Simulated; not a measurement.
Species: V4+. Configuration: [He] 2s2 2p5 3s2 3p6 3d2 (not the ground configuration). Method: scalar-relativistic Kohn-Sham, PBEsol, spin-polarised, spherical densities, finite nucleus; open shells are filled with parallel spins first; Fermi nuclear charge, rms radius 3.6002 fm; computed with a radial shooting solver on a logarithmic mesh with Libxc functionals.

Radial electron density D(r) = 4 pi r^2 rho(r):

```
   r/bohr * D(r) (the largest magnitude, 27.4, reaches the edge; | marks zero)
 0.007075 |       *
 0.007978 |         *
 0.008995 |           *
  0.01006 |             *
  0.01134 |                *
  0.01279 |                   *
  0.01442 |                      *
  0.01613 |                          *
  0.01819 |                              *
   0.0205 |                                  *
  0.02312 |                                      *
  0.02586 |                                          *
  0.02916 |                                              *
  0.03287 |                                                  *
  0.03706 |                                                    *
  0.04146 |                                                      *
  0.04674 |                                                      *
   0.0527 |                                                     *
  0.05895 |                                                   *
  0.06646 |                                                *
  0.07494 |                                             *
  0.08449 |                                          *
   0.0945 |                                       *
   0.1066 |                                      *
   0.1201 |                                       *
   0.1355 |                                          *
   0.1515 |                                              *
   0.1708 |                                                  *
   0.1926 |                                                     *
   0.2154 |                                                      *
   0.2429 |                                                    *
   0.2739 |                                              *
   0.3088 |                                       *
   0.3454 |                                *
   0.3894 |                        *
   0.4391 |                    *
    0.495 |                  *
   0.5537 |                   *
   0.6243 |                     *
   0.7039 |                        *
   0.7936 |                        *
   0.8877 |                       *
    1.001 |                   *
    1.128 |               *
    1.262 |          *
    1.423 |      *
    1.605 |   *
    1.809 | *
    2.024 |*
    2.282 *
    2.572 *
      2.9 *
    3.244 *
    3.658 *
```

D(r) has 3 maxima, at r = 0.0456, 0.212, 0.775 bohr, and minima at 0.107, 0.499 bohr, inside which lie 2.16, 9.46 electrons.

Run time: the calculation behind this took 0.09 s of wall time on one thread (processor not recorded).
